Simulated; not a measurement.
Computed with an electronic-structure code on PBE0-D4/def2-TZVP structures; ΔE is electronic, products minus reactants. CCSD(T)/CBS adds triple-zeta CCSD(T) − MP2 to the extrapolated MP2 energy (def2 sets, frozen cores). This one scheme is used for every species. DFT in def2-TZVPP. Each species was taken in one conformer, which may not be the lowest.

Consider the substitution at a C–C bond: `CCCCF` + `[OH][Al]([OH])[Cl]` → `C[O][Al]([OH])[Cl]` + `CCCF`.

`CCCCF`:

Cartesian coordinates in Å:
```
C -1.048 -0.117 1.638
C -0.193 0.499 0.545
C 0.145 -0.488 -0.561
C 1.012 0.095 -1.646
F 2.245 0.468 -1.132
H -1.996 -0.489 1.238
H -0.537 -0.961 2.109
H -1.280 0.608 2.421
H 0.736 0.885 0.973
H -0.712 1.361 0.110
H 0.650 -1.365 -0.140
H -0.776 -0.855 -1.031
H 0.556 0.991 -2.081
H 1.197 -0.631 -2.444
```

`[OH][Al]([OH])[Cl]`:

Cartesian coordinates in Å:
```
O 1.449 0.733 -0.218
Al -0.052 0.031 0.058
O -0.484 -1.307 -0.861
Cl -1.348 0.803 1.507
H 1.758 1.495 0.269
H -1.323 -1.754 -0.755
```

`C[O][Al]([OH])[Cl]`:

Cartesian coordinates in Å:
```
C 0.129 -1.216 -1.194
O -0.447 -0.552 -0.105
Al -0.084 0.806 0.791
O -1.105 1.238 2.054
Cl 1.615 1.940 0.340
H 1.047 -0.729 -1.543
H 0.372 -2.246 -0.915
H -0.580 -1.248 -2.027
H -0.947 2.006 2.600
```

`CCCF`:

Z-matrix (Å, degrees):
```
C
C 1 1.519
H 1 1.091 2 110.8
H 1 1.092 2 111.2 3 -120.1
H 1 1.094 2 111.1 3 119.8
C 2 1.507 1 113.2 3 -59.2
H 2 1.095 1 110.4 3 62.7
H 2 1.096 1 110.4 3 -179.7
F 6 1.387 2 110.4 1 62.4
H 6 1.096 2 111.3 1 -56.6
H 6 1.094 2 111.5 1 -178.4
```

```json
{"level": "revPBE-D4", "ΔE (kJ/mol)": "57.0", "difference from CCSD(T)/CBS": "-4.9"}
{"level": "CAM-B3LYP-D4", "ΔE (kJ/mol)": "51.9", "difference from CCSD(T)/CBS": "-10.0"}
{"level": "B2PLYP", "ΔE (kJ/mol)": "55.0", "difference from CCSD(T)/CBS": "-6.9"}
{"level": "BLYP", "ΔE (kJ/mol)": "47.8", "difference from CCSD(T)/CBS": "-14.1"}
{"level": "r2SCANh", "ΔE (kJ/mol)": "57.3", "difference from CCSD(T)/CBS": "-4.6"}
{"level": "MP2/def2-SVP", "ΔE (kJ/mol)": "55.5", "difference from CCSD(T)/CBS": "-6.4"}
{"level": "CCSD/def2-SVP", "ΔE (kJ/mol)": "49.0", "difference from CCSD(T)/CBS": "-12.9"}
{"level": "SCS-MP2/def2-TZVPP", "ΔE (kJ/mol)": "59.2", "difference from CCSD(T)/CBS": "-2.7"}
{"level": "HF/def2-QZVPP", "ΔE (kJ/mol)": "46.4", "difference from CCSD(T)/CBS": "-15.5"}
{"level": "SCS-MP2/def2-QZVPP", "ΔE (kJ/mol)": "60.4", "difference from CCSD(T)/CBS": "-1.5"}
{"level": "CCSD(T)/CBS", "ΔE (kJ/mol)": "61.9", "difference from CCSD(T)/CBS": "0"}
```

Largest T1 diagnostic among the species: 0.011.

From BLYP to BHLYP (50 % exact exchange), in def2-TZVPP and without D4, ΔE moves by +3.4 kJ/mol. Leaving LDA and LC-ωPBE aside and taking each functional with its dispersion term where it has one, the values, not all of them listed here, spread over 11.6 kJ/mol, from BLYP-D4 to PBE-QIDH. LDA lies +4.5 kJ/mol from PBE without D4. At CCSD(T), def2-SVP lies −12.4 kJ/mol from the extrapolated value and def2-TZVPP −2.2 kJ/mol.

CCSD(T)/CBS has its own doubt, a few kJ/mol and more with outer-core shells, so smaller differences from it don't rank the levels.

Wall-clock times of runs on species here (6 to 14 atoms): BLYP-D4/def2-TZVPP single point (4 runs), 1.3 to 2.6 s each; PBE-D4/def2-TZVPP single point (4 runs), 1.7 to 3.1 s each; CCSD(T)/def2-SVP single point (4 runs), 1.9 to 10 s each; B3LYP-D4/def2-TZVPP single point (4 runs), 2.3 to 6 s each; PBE0-D4/def2-TZVP relaxation (4 runs), 10 to 24 s each; PBE0-D4/def2-TZVP vibrational analysis (4 runs), 71 s to 3.5 min each. They ran on 2 to 4 threads of various Arm Neoverse and Intel Xeon processors (where recorded). Some hosts were shared, and the program was a development build.
